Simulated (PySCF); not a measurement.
## [Sm(CH3)3(H2O)]− at several levels of theory

Computed with PySCF 2.14.0 (density fitting, no spin-orbit coupling) at the geometry relaxed with PBE0:

```xyz
16
[Sm(CH3)3(H2O)]− (singlet in the valence; each metal's 4f electrons, 6 of them, lie in its core potential, out of spins and levels)
Sm    0.3378   -0.3378   -0.2148
C     1.2340    1.9359    1.0397
H     2.0063    2.3652    0.3613
H     0.7465    2.8229    1.4993
H     1.8155    1.4883    1.8798
C    -1.9359   -1.2340    1.0397
H    -2.3652   -2.0063    0.3613
H    -1.4883   -1.8155    1.8798
H    -2.8229   -0.7465    1.4993
C     1.8905   -1.8905   -1.8436
H     1.7202   -1.7202   -2.9317
H     2.9865   -1.7414   -1.7102
H     1.7414   -2.9865   -1.7102
O    -1.5111    1.5111   -0.1298
H    -0.7247    1.8348    0.3881
H    -1.8348    0.7247    0.3881
```

```tsv
level	basis	state	HOMO (eV)	gap (eV)	charge on Sm1 (e)	population of f-type functions on Sm1 (polarisation alone where 4f lies in the core)	dipole about the centre of mass (D)	largest force component (eV/Å)
PBE0	Sm lcecp-0-SVP with ECP52, C def2-SVP, H def2-SVP, O def2-SVP	singlet	–	–	0.63	0.02	0.62	0.01
CAM-B3LYP	the same	singlet	–	–	0.61	0.02	0.61	0.07
TPSSh	the same	singlet	–	–	0.61	0.02	0.53	0.34
```

In the lcecp rows the 4f levels are missing from HOMO and gap, and the state counts the valence alone.

Charges are Mulliken's, which hang on the basis. The relaxation used the grid (50, 194), these runs (75, 302) or, all-electron (x2c bases, spin-free X2C Hamiltonian), (99, 590).

Task: What does PBE0 with Sm lcecp-0-TZVP with ECP52, C def2-TZVP, H def2-TZVP, O def2-TZVP give here?

Result: state singlet, charge on Sm1 (e) 1.30, population of f-type functions on Sm1 (polarisation alone where 4f lies in the core) 0.02, dipole about the centre of mass (D) 0.54, largest force component (eV/Å) 0.27. Time: 68 s on 4 threads of Intel(R) Xeon(R) Processor @ 2.50GHz (Skylake/Cascade Lake), with other jobs on the host, from free ions and atoms.

A frequency check found unstable modes (2, the lowest at -52 cm⁻¹), so the relaxed geometry is probably a saddle point. An lcecp potential fixes the number of 4f electrons, so in runs with it no electron can move into or out of that shell.
